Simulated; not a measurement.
Born–Oppenheimer molecular dynamics of CH6BFO (10 atoms, charge 0, multiplicity 1). It starts at the highest image of a converged band, a first-order saddle point between two minima.

Computed with an electronic-structure code, RKS PBE/def2-SVP.

```
ensemble                      : NVE (velocity Verlet)
time step                     : 0.5 fs
steps asked                   : 200
starting velocities drawn for : 100 K
seed                          : 9874
```

First frame:

```xyz
10
Properties=species:S:1:pos:R:3
B 0.025 0.121 0.077
O 0.177 0.005 1.585
H -0.620 -0.405 1.969
C 1.372 0.008 -0.726
H 1.656 -1.063 -0.815
H 1.272 0.399 -1.759
H 2.214 0.535 -0.231
H -1.032 -0.327 -0.337
F -0.282 1.792 0.383
H -0.093 1.257 1.341
```

(1) What does the run give?

(2) What happens to the structure?

(3) How do temperature and energy run in time?

## Answers

(1) All steps were run.

```
steps done                                               : 200
time covered                                             : 100 fs
mean temperature over the second half                    : 331 K
spread of the potential energy over the second half      : 3.2 meV per atom
mean potential energy of the second half above the start : -23.9 meV per atom
```

The conserved energy stayed within 0.076 meV per atom of its start (net change 0.051 meV per atom), so the integration is sound. The kinetic energy rose, since the run started high on the potential surface and went downhill. It ends in pieces (CH5BO + FH), so much of that is their flight and rotation, not heat. A run of 0.1 ps of so small a system gives no equilibrium averages. The orbitals stay closed-shell, which can raise the energy where a bond breaks towards radicals; this wasn't checked here.

(2) Between its relaxed ends the band would form B1–F9, O2–H10 and break F9–H10. These pairs go: B1–F9 1.73 → 3.31 Å, O2–H10 1.30 → 2.17 Å, F9–H10 1.11 → 0.97 Å. In the last frame they stand as before the step (other bonds may differ from the relaxed reactants and products). It ends as CH5BO + FH. Pairs count as bonded within 1.25 times the sum of covalent radii (0.12 Å more for H–H). This is one draw of velocities; another would differ in detail.

(3) 
| time (fs) | T (K) | potential energy less start (eV) | conserved less start (meV/atom) |
| --- | --- | --- | --- |
| 0 | 100 | 0.000 | 0.00 |
| 3 | 56 | 0.046 | 0.05 |
| 6 | 50 | 0.052 | 0.02 |
| 9 | 39 | 0.064 | 0.04 |
| 12 | 43 | 0.059 | 0.03 |
| 15 | 48 | 0.054 | 0.03 |
| 18 | 55 | 0.047 | 0.03 |
| 21 | 60 | 0.042 | 0.03 |
| 24 | 76 | 0.025 | 0.03 |
| 27 | 80 | 0.021 | 0.02 |
| 30 | 70 | 0.031 | 0.04 |
| 33 | 93 | 0.008 | 0.02 |
| 36 | 121 | -0.021 | 0.04 |
| 39 | 169 | -0.071 | 0.02 |
| 42 | 197 | -0.101 | 0.01 |
| 45 | 204 | -0.108 | 0.04 |
| 48 | 249 | -0.154 | 0.00 |
| 51 | 268 | -0.173 | 0.03 |
| 54 | 289 | -0.195 | 0.03 |
| 57 | 320 | -0.228 | 0.00 |
| 60 | 345 | -0.253 | 0.03 |
| 63 | 361 | -0.269 | 0.04 |
| 66 | 388 | -0.298 | -0.02 |
| 69 | 345 | -0.253 | 0.06 |
| 72 | 349 | -0.257 | 0.03 |
| 75 | 359 | -0.268 | -0.01 |
| 78 | 342 | -0.250 | 0.05 |
| 81 | 341 | -0.248 | 0.03 |
| 84 | 353 | -0.261 | -0.01 |
| 87 | 341 | -0.249 | 0.03 |
| 90 | 320 | -0.227 | 0.05 |
| 93 | 324 | -0.232 | -0.03 |
| 96 | 289 | -0.195 | 0.03 |
| 99 | 281 | -0.187 | 0.05 |

Run time: 4.4 min on 2 threads of Intel(R) Xeon(R) Platinum 8259CL CPU @ 2.50GHz (Skylake/Cascade Lake) (shared host), peak memory 0.13 GiB.
